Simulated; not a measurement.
Values are calculated unless marked as measured or tabulated.
Te2+, configuration [Kr] 4d10 5s2 5p2.

Level of theory: Dirac Kohn-Sham, PBE, spin-unpolarised, spherical densities, finite nucleus; open shells are shared between the two j in proportion to 2j + 1; Fermi nuclear charge, rms radius 4.7423 fm (a radial shooting solver on a logarithmic mesh with Libxc functionals).

Energy parts (hartree):
| part | energy |
|---|---|
| total | -6795.57589 |
| kinetic | 7186.35943 |
| electron-nucleus | -16472.54286 |
| Hartree | 2666.09304 |
| exchange-correlation | -175.48550 |

Orbitals (lengths in bohr, moments of r in powers of bohr; <r^-3> diverges for s and p1/2; r(max) is where P^2 peaks):
| orbital | occ. | eigenvalue (hartree) | <r^-3> | <r^2> | r(max) | <1/r> |
|---|---|---|---|---|---|---|
| 1s1/2 | 2 | -1162.169 | - | 0.001048 | 0.01793 | 55.57 |
| 2s1/2 | 2 | -178.7719 | - | 0.01688 | 0.1015 | 12.94 |
| 2p1/2 | 2 | -167.5453 | - | 0.01250 | 0.07795 | 12.93 |
| 2p3/2 | 4 | -157.4580 | 4906 | 0.01379 | 0.08265 | 11.96 |
| 3s1/2 | 2 | -36.15272 | - | 0.1185 | 0.2928 | 4.603 |
| 3p1/2 | 2 | -31.53589 | - | 0.1133 | 0.2792 | 4.512 |
| 3p3/2 | 4 | -29.65574 | 933.7 | 0.1215 | 0.2898 | 4.275 |
| 3d3/2 | 4 | -21.51154 | 148.5 | 0.1029 | 0.2361 | 4.127 |
| 3d5/2 | 6 | -21.11839 | 137.8 | 0.1053 | 0.2391 | 4.065 |
| 4s1/2 | 2 | -6.74929 | - | 0.6608 | 0.7014 | 1.835 |
| 4p1/2 | 2 | -5.16233 | - | 0.7324 | 0.7217 | 1.723 |
| 4p3/2 | 4 | -4.80521 | 177.5 | 0.7853 | 0.7460 | 1.646 |
| 4d3/2 | 4 | -2.27225 | 20.95 | 1.084 | 0.8057 | 1.384 |
| 4d5/2 | 6 | -2.21808 | 19.24 | 1.111 | 0.8145 | 1.365 |
| 5s1/2 | 2 | -1.20158 | - | 4.390 | 1.754 | 0.6590 |
| 5p1/2 | 0.666667 | -0.84668 | - | 5.916 | 1.993 | 0.5628 |
| 5p3/2 | 1.33333 | -0.80733 | 19.56 | 6.338 | 2.066 | 0.5410 |
| 6s1/2 | 0 | -0.38332 | - | 22.91 | 4.255 | 0.2842 |

The highest occupied level is 5p3/2 at -21.968 eV. The electron density at the nucleus is 2.28e+05 e/bohr^3.

The run behind this took 0.18 s of wall time on one thread (processor not recorded).
